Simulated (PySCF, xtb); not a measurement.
B(F)(Me)2(NH3) (C2H9BFN), SMILES CB(C)F.N (of its parts, which are bonded in the computed structure), neutral, multiplicity 1.

Harmonic wavenumbers (cm⁻¹) from GFN2-xTB in xtb 6.7.1 at its own minimum, in rising order: 76, 134, 148, 241, 244, 297, 355, 360, 520, 675, 676, 708, 820, 853, 857, 952, 1110, 1113, 1196, 1397, 1406, 1474, 1490, 1511, 1516, 1524, 1530, 3010, 3013, 3017, 3023, 3053, 3057, 3416, 3431, 3456.

**Question.** What does PBE-D3(BJ)/def2-SVP (PySCF) give at its own minimum? (An estimate is asked for; the answer gives what the named calculation found.)

**Answer.** 156, 184, 201, 245, 250, 308, 356, 368, 507, 678, 679, 757, 764, 815, 824, 952, 1108, 1148, 1215, 1276, 1276, 1385, 1399, 1401, 1411, 1558, 1567, 2941, 2945, 3019, 3021, 3042, 3046, 3363, 3484, 3504. Paired by order, the mean absolute difference is 42 cm⁻¹ and the zero-point energies are 73.8 and 73.1 kcal/mol.
